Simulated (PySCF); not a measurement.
Species: C4H6FO2 (doublet state).
Cartesian coordinates in Å at the GFN2-xTB level; atoms count from 1:
```
atom  x, y, z in Å
C1     2.1634   -0.6472   -0.7907
O2     0.9132   -0.3418   -0.3841
C3     0.6376    0.7264    0.3521
F4     1.7049    1.5086    0.6703
C5    -0.5588    1.1293    0.8207
O6    -1.7840    0.5708    0.6742
C7    -1.8917   -0.6215   -0.0725
H8     2.2254   -1.5380   -1.3761
H9     3.0013   -0.0316   -0.5368
H10   -0.5955    2.0317    1.4091
H11   -2.9490   -0.8812   -0.0593
H12   -1.5617   -0.4767   -1.1043
H13   -1.3095   -1.4285    0.3797
```

The hyperfine couplings belong to this conformer and change with its torsions.

As a line formula: `CO/C=C(/F)O[CH2]` [radical].

Computed with PySCF, UKS B3LYP, pcH-1 on C F H O, non-relativistic, mean-field spin-orbit, GIAO. Isolated species at its GFN2-xTB geometry (one conformer only). GFN2-xTB frequencies show an imaginary mode (157i cm⁻¹), so this geometry is no minimum at that level. Couplings are sensitive to structure, and on GFN2-xTB geometries they can be far from those on DFT ones. No stability test was run, so a lower SCF solution isn't excluded.

(1) What are g_iso and the isotropic 1H coupling of H9?

(2) Take this nucleus alone (I = 1/2, g_N = 5.5857) with S = 1/2. Where do its 2 lines fall at 3.55 GHz to first order, to second order and exactly?

(3) Give the zero-field levels of this pair of spins.

## Answers

(1) g_iso = 2.00321 and a = -63.50 MHz, or -2.265 mT (Mulliken spin population -0.04).

(2) B0 = hν/(g μB) = 126.617 mT and a/B0 = -0.0179. B(1) = B0 − a·mI, B(2) = B(1) − a²[I(I+1) − mI²]/(2B0); the exact values solve the Breit–Rabi equation, nuclear Zeeman term included.

```
  mI  first order (mT)  second order (mT)  exact (mT)  exact − first order
−1/2           125.484            125.474     125.474               -0.010
+1/2           127.749            127.739     127.739               -0.010
```

(3) F = I ± 1/2 = 1 and 0, at a·I/2 = -15.9 MHz and −a(I+1)/2 = +47.6 MHz, that is |a|(I + 1/2) = 63.5 MHz apart; F = 1 lies lower.

Other couplings of abundant isotopes, left aside here: 1 × 1H 62 MHz, 1 × 19F 14 MHz, 1 × 1H 10 MHz, 3 × 1H 2 MHz.

Means are taken over nuclei equivalent by connectivity, which assumes that they swap fast. H8 and H9 aren't averaged: C1 is flat or nearly so (angle sum 360°), and its turn about the short C1–O2 bond (1.35 Å) is taken as slow.

On one thread, Arm Neoverse N1 (aarch64) (shared host), this took 69 s wall (with the writing of density and orbital grids) and 0.91 GiB of memory at its peak.
